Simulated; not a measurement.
Values are calculated unless marked as measured or tabulated.
Rn4+, configuration [Hg] 6p2. Code: a radial shooting solver on a logarithmic mesh with Libxc functionals. Model: Dirac Kohn-Sham, PBE, spin-unpolarised, spherical densities, finite nucleus; open shells are shared between the two j in proportion to 2j + 1; Fermi nuclear charge, rms radius 5.6915 fm.

Unscreened Slater integrals over Kohn-Sham orbitals (cm^-1). Large and small components are both included.

| integral | value |
|---|---|
| F0(6p3/2,6p3/2) | 92041 |
| F2(6p3/2,6p3/2) | 50862 |
| F0(6p3/2,6p1/2) | 96094 |
| G2(6p3/2,6p1/2) | 51138 |
| F0(6p3/2,6s1/2) | 100350 |
| G1(6p3/2,6s1/2) | 61303 |
| F0(6p3/2,5d5/2) | 111500 |
| F2(6p3/2,5d5/2) | 37780 |
| G1(6p3/2,5d5/2) | 12438 |
| G3(6p3/2,5d5/2) | 11581 |
| F0(6p1/2,6p1/2) | 101060 |
| F0(6p1/2,6s1/2) | 106380 |
| G1(6p1/2,6s1/2) | 72898 |
| F0(6p1/2,5d5/2) | 120720 |
| G3(6p1/2,5d5/2) | 16564 |
| F0(6s1/2,6s1/2) | 113020 |
| F0(6s1/2,5d5/2) | 132080 |
| G2(6s1/2,5d5/2) | 26585 |
| F0(5d5/2,5d5/2) | 182970 |
| F2(5d5/2,5d5/2) | 96837 |
| F4(5d5/2,5d5/2) | 65435 |

Run time: the calculation behind this took 0.19 s on one thread (processor not recorded).
